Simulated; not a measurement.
Frontier orbitals of C2H6OSi, SMILES `C[SiH]1CO1`.

Z-matrix (Å, degrees):
```
C
Si 1 1.851
H 1 1.093 2 110.9
H 1 1.091 2 110.4 3 -120.6
H 1 1.093 2 110.4 3 119.4
C 2 1.805 1 123.8 3 104.5
O 2 1.662 1 117.9 3 163.5
H 2 1.482 1 113.3 3 -56.8
H 6 1.089 2 122.0 1 0.9
H 6 1.088 2 122.5 1 -160.7
```

The species carries charge 0 and has multiplicity 1. The geometry is a stationary point of PBE0-D4/def2-TZVP. Basis def2-TZVPP.

Orbital energies of one run (eV). Highest occupied ones, from the top: -9.63, -10.33, -11.93, -12.73, -14.06, -14.28, -14.51, -15.35, -16.87, -20.58, -22.72, -30.73, -102.34, -102.37. Empty: 1.84, 2.46, 3.13, 3.68, 3.87, 4.26.

Question: Which functional gave them?
A. B3LYP
B. PBE
C. B97M-V
D. ωB97M-V

Answer: D. HOMO energies: ωB97M-V -9.63, B97M-V -6.37, B3LYP -7.15, PBE -6.09 eV.

B3LYP here is the variant with VWN-RPA as its local correlation; programs differ in this.

Wall times of runs on this molecule (10 atoms): PBE0-D4/def2-TZVPP single point, 3.1 s; PBE0-D4/def2-TZVP vibrational analysis, 2.3 min. They ran on 2 threads of Arm Neoverse V2. The hosts were shared, and the program was a development build.
